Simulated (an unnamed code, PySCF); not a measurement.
Reaction (SMILES): C1CN1 → [CH]1CN1 + H atom (the C-H bond at the site shown breaks; other sites are not compared here)
Structures are relaxed separately at B3LYP-D3(BJ)/def2-TZVP in the unnamed code.

Quantity: bond dissociation energy (0 K, with B3LYP-D3(BJ) harmonic zero-point energies from PySCF), in kJ/mol. Valence correlation only, unless marked. UHF or UKS for open shells. No spin-orbit coupling. No relativistic terms. CBS(X,Y): correlation extrapolated as X^-3; Hartree-Fock from the larger set. The bracket is a focal-point correction in the basis named.

```json
[
 {"level": "HF-D4/def2-TZVPD", "program": "PySCF + dftd4", "bond dissociation energy (kJ/mol)": "337.1"},
 {"level": "B97M-V/def2-TZVPD", "program": "unnamed code", "bond dissociation energy (kJ/mol)": "422.1"},
 {"level": "B3LYP-D4/def2-TZVPD", "program": "unnamed code + dftd4", "bond dissociation energy (kJ/mol)": "…"},
 {"level": "r2SCAN0/def2-TZVPD", "program": "unnamed code", "bond dissociation energy (kJ/mol)": "410.1"},
 {"level": "B2GP-PLYP/def2-TZVPD", "program": "unnamed code", "bond dissociation energy (kJ/mol)": "…"},
 {"level": "RI-MP2/CBS(cc-pVTZ,cc-pVQZ)+[CCSD(T)-MP2]/cc-pVTZ", "program": "unnamed code", "bond dissociation energy (kJ/mol)": "…"}
]
```

Problem. What belongs in the gaps?

Solution. 
- B3LYP-D4/def2-TZVPD, bond dissociation energy (kJ/mol): 419.3
- B2GP-PLYP/def2-TZVPD, bond dissociation energy (kJ/mol): 421.1
- RI-MP2/CBS(cc-pVTZ,cc-pVQZ)+[CCSD(T)-MP2]/cc-pVTZ, bond dissociation energy (kJ/mol): 435.9
